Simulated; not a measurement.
Reaction (redistribution): `[SiH2]1[SiH2][SiH2]1` + `CO[Si](N)([SiH3])Cl` → `Cl[SiH]1[SiH2][SiH2]1` + `CO[SiH](N)[SiH3]`

Calculated with an electronic-structure code (gas phase, PBE0-D4/def2-TZVP geometries, no zero-point term in ΔE). CCSD(T)/CBS adds triple-zeta CCSD(T) − MP2 to the extrapolated MP2 energy (def2 sets, frozen cores). Functionals use def2-TZVPP. B3LYP here is the variant with VWN-RPA as its local correlation; programs differ in this. Each species was taken in one conformer, which may not be the lowest.

`[SiH2]1[SiH2][SiH2]1`:

Cartesian coordinates in Å:
```
Si 0.314 0.550 -1.186
Si 0.945 -0.632 0.719
Si -1.259 0.080 0.467
H 0.226 -0.178 -2.476
H 0.783 1.950 -1.340
H 1.243 -2.080 0.589
H 1.797 0.049 1.725
H -2.305 -0.934 0.184
H -1.744 1.194 1.319
```

`CO[Si](N)([SiH3])Cl`:

```xyz
14

C     2.250   -0.675    0.253
O     0.933   -0.393    0.685
Si   -0.194    0.377   -0.206
N    -0.409   -0.367   -1.726
Si   -2.061    0.515    1.185
Cl    0.438    2.288   -0.693
H     2.677   -1.415    0.931
H     2.865    0.229    0.280
H     2.257   -1.077   -0.765
H    -0.497    0.182   -2.564
H    -0.817   -1.283   -1.817
H    -3.115    1.320    0.511
H    -1.720    1.148    2.485
H    -2.604   -0.849    1.439
```

`Cl[SiH]1[SiH2][SiH2]1`:

```xyz
9

Cl    2.501   -1.227   -1.133
Si    0.709   -0.223   -1.063
Si   -1.019   -0.847    0.355
Si    0.128    1.176    0.695
H     0.314    0.227   -2.420
H    -0.732   -1.869    1.393
H    -2.413   -0.909   -0.152
H     0.991    1.169    1.902
H    -0.479    2.504    0.423
```

`CO[SiH](N)[SiH3]`:

```xyz
14

C     1.186    1.701   -0.034
O     0.725    0.887   -1.083
Si   -0.390   -0.310   -0.870
N    -1.953    0.184   -0.381
Si    0.326   -1.822    0.782
H     1.966    2.358   -0.423
H     0.382    2.323    0.376
H     1.616    1.107    0.783
H    -0.495   -0.905   -2.223
H    -2.204    0.304    0.585
H    -2.589    0.660   -1.000
H    -0.299   -3.155    0.570
H     1.805   -1.991    0.782
H    -0.077   -1.342    2.136
```

Task: Is it downhill or uphill in electronic energy at CCSD(T)/CBS, and by how much? (An estimate is asked.)

Result: Computed: Uphill: ΔE = +0.39 eV.

Task: What do these levels give: r2SCAN-D4, PBE0-D4, B3LYP-D4, PBE, B3LYP, HF/def2-TZVPP, SCS-MP2/def2-TZVPP, CCSD/def2-TZVPP, HF/def2-QZVPP, MP2/def2-QZVPP, HF/CBS(def2), MP2/CBS(def2)? (Estimate.)

Result: the program gave: r2SCAN-D4 0.40, PBE0-D4 0.38, B3LYP-D4 0.37, PBE 0.34, B3LYP 0.35, HF/def2-TZVPP 0.39, SCS-MP2/def2-TZVPP 0.38, CCSD/def2-TZVPP 0.40, HF/def2-QZVPP 0.39, MP2/def2-QZVPP 0.40, HF/CBS(def2) 0.39, MP2/CBS(def2) 0.40 eV.

Largest T1 diagnostic among the species: 0.015.

Wall times of runs on species here (9 to 14 atoms): PBE0-D4/def2-TZVPP single point (4 runs), 1.8 to 7.5 s each on 2 threads, plus one NVIDIA H100 GPU for 2 of the runs; B3LYP-D4/def2-TZVPP single point (4 runs), 2.5 to 12 s each on 2 threads, plus one NVIDIA H100 GPU for 2 of the runs; r2SCAN-D4/def2-TZVPP single point (4 runs), 2.7 to 11 s each on 2 threads, plus one NVIDIA H100 GPU for 2 of the runs; PBE0-D4/def2-TZVP relaxation (4 runs), 27 to 46 s each on 2 threads, plus one NVIDIA H100 GPU for 2 of the runs; CCSD(T)/def2-TZVPP single point (4 runs), 3.6 to 89 s each on 2 threads, plus one NVIDIA H100 GPU for 2 of the runs; PBE0-D4/def2-TZVP vibrational analysis (2 runs), 2.7 to 5.9 min each on 2 threads. They ran on AMD EPYC 7R13 or Arm Neoverse V2 (where recorded). Some hosts and some GPUs were shared with other jobs. The program was a development build.
